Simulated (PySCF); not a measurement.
Input of a response calculation (the driver script's job line, then coordinates in Å):

```
{"job": {"kind": "uv", "xc": "B3LYP", "basis": "def2-SVPD", "ip": true}, "charge": 0, "multiplicity": 1}
Si     2.417169    -0.392486     0.208232
C      0.606788    -0.092683     0.251485
C     -0.601901     0.101260     0.273872
Si    -2.413600     0.394242     0.308444
H      2.720985    -1.683460     0.890452
H      2.873766    -0.457478    -1.210087
H      3.121168     0.720084     0.908755
H     -3.019416    -0.104312    -0.959933
H     -2.675993     1.855888     0.446423
H     -3.011214    -0.331745     1.466047
```

Computed with PySCF, TDDFT B3LYP/def2-SVPD, vertical, gas phase, core orbitals frozen in the response. Job line and output are in the format of a driver script around the code.

What does the script print for it, SCF cycles aside?

```
converged SCF energy = -658.5552819928

Static polarisability (au): isotropic 82.672, principal 64.760 64.762 118.495

Singlet excitations
state   eV       nm        f      main configurations
  1   5.4751    226.5   0.00000   H-1->L 0.47, H->L+1 0.47
  2   5.6492    219.5   0.00140   H->L 0.32, H-1->L+1 0.32, H->L+1 0.17
  3   5.6496    219.5   0.00136   H->L+1 0.33, H-1->L 0.32, H-1->L+1 0.17
  4   7.1125    174.3   0.00003   H->L+2 0.98
  5   7.1129    174.3   0.00005   H-1->L+2 0.98
  6   7.4716    165.9   1.33520   H-1->L+1 0.39, H->L 0.39
  7   7.6105    162.9   0.00000   H->L+3 0.68, H->L+4 0.29
  8   7.6110    162.9   0.00001   H-1->L+3 0.68, H-1->L+4 0.29
  9   7.7558    159.9   0.00004   H->L+4 0.69, H->L+3 0.30
 10   7.7561    159.9   0.00004   H-1->L+4 0.69, H-1->L+3 0.30

Triplet excitations (Tamm-Dancoff, eV): 4.5327 4.9160 4.9163 5.4818
Vertical ionisation energy (delta-SCF) = 10.1070 eV
```

Geometry: PBE0-D3(BJ)/def2-SVP; no solvent, vibrations or thermal averaging.

H and L stand for HOMO and LUMO.

All these states lie below the vertical ionisation energy of 10.11 eV (ΔSCF).

On x86-64 server, one thread, on a shared host, this took 32 s wall.
